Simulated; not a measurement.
Species: phenylboronic acid, C$_{6}$H$_{7}$BO$_{2}$, charge 0, multiplicity 1. 
Structure (B3LYP-D3(BJ)/def2-TZVP minimum search):
SMILES: OB(O)c1ccccc1
```xyz
16

O     -2.2059     1.5066    -0.0822
B     -1.7240     0.2285    -0.0672
O     -2.6412    -0.7919    -0.1002
C     -0.1755     0.0127    -0.0108
C      0.6806     1.1115     0.1372
C      2.0578     0.9483     0.1957
C      2.6120    -0.3238     0.1033
C      1.7834    -1.4295    -0.0479
C      0.4068    -1.2566    -0.1029
H     -3.1686     1.5356    -0.1070
H     -2.2600    -1.6728    -0.0599
H      0.2519     2.1027     0.2071
H      2.7010     1.8113     0.3123
H      3.6860    -0.4534     0.1478
H      2.2099    -2.4216    -0.1236
H     -0.2147    -2.1375    -0.2295
```
Charge 0, spin multiplicity 1.

Total electronic energies in hartree. Cores are frozen in the correlated levels unless marked. No spin-orbit coupling. No relativistic terms. CBS marks a two-point X^-3 extrapolation of the correlation energy; Hartree-Fock from the larger set. [CCSD(T)-MP2]/basis is that difference in the basis named.

The Hartree-Fock reference is unstable (checked in the largest basis), which strains HF and MP2. 

| level | program | energy (Eh) |
|---|---|---|
| HF/6-31G | unnamed code | -405.67037 |
| HF/cc-pVTZ | unnamed code | -405.97191 |
| HF/cc-pVQZ | unnamed code | -405.99948 |
| PBE-D4/def2-TZVPD | unnamed code + dftd4 | (withheld) |
| r2SCANh/def2-TZVPD | unnamed code | -408.18731 |
| r2SCAN0-D4/def2-TZVPD | unnamed code + dftd4 | -408.16365 |
| MP2/STO-3G | unnamed code | -401.11768 |
| MP2/6-31G* | unnamed code | -407.00138 |
| RI-MP2/aug-cc-pVTZ | unnamed code | -407.51663 |
| RI-MP2/aug-cc-pVQZ | unnamed code | -407.63134 |
| RI-MP2/cc-pVTZ | unnamed code | -407.48767 |
| CCSD/6-31G* | unnamed code | -407.04576 |
| CCSD/aug-cc-pVTZ | unnamed code | -407.53859 |
| CCSD(T)/cc-pVDZ | unnamed code | -407.18067 |
| RI-MP2/CBS(aug-cc-pVTZ,aug-cc-pVQZ)+[CCSD(T)-MP2]/aug-cc-pVTZ | unnamed code | -407.7965 |

Task: Some entries are withheld; supply them.

Result: 
- PBE-D4/def2-TZVPD, energy (Eh): -407.94380
